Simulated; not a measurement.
Xe XV, 40 electrons, occupied as [Ar] 3d10 4s2 4p5 4d5 (not the ground configuration).

Calculated with a radial shooting solver on a logarithmic mesh with Libxc functionals: scalar-relativistic Kohn-Sham, PBEsol, spin-polarised, spherical densities, finite nucleus; open shells are filled with parallel spins first (spin-orbit coupling, left out, can overturn this in heavy ions); Fermi nuclear charge, rms radius 4.7859 fm.

Energy parts (Ry):
part                        energy
total                 -14742.83639
kinetic                15509.45419
electron-nucleus      -34778.90682
Hartree                 4872.43471
exchange-correlation    -345.81848

Orbitals (lengths in bohr, moments of r in powers of bohr):
orbital  occ.  eigenvalue (Ry)      <r>
1s up       1        -2548.317  0.02667
1s down     1        -2548.283  0.02667
2s up       1        -416.2375   0.1146
2s down     1        -416.0394   0.1146
2p up       3        -375.9796   0.1003
2p down     3        -375.8105   0.1003
3s up       1        -102.8264   0.3056
3s down     1        -102.6961   0.3054
3p up       3        -89.82763   0.3033
3p down     3        -89.68213   0.3030
3d up       5        -70.63271   0.2791
3d down     5        -70.43828   0.2789
4s up       1        -35.33330   0.6831
4s down     1        -34.61749   0.6832
4p up       3        -30.95703   0.7138
4p down     2        -30.24469   0.7148
4d up       5        -24.46230   0.7591
4d down     0        -23.76951   0.7625

The highest occupied level is 4d up at -332.83 eV. The spin density at the nucleus is -10.464 e/bohr^3 (1s -2.454, 2s -5.676, 3s -0.284, 4s -2.051). The electron density at the nucleus is 2.803e+05 e/bohr^3 (large components only).

Run time: the run behind this took 0.32 s of wall time on one thread (processor not recorded).
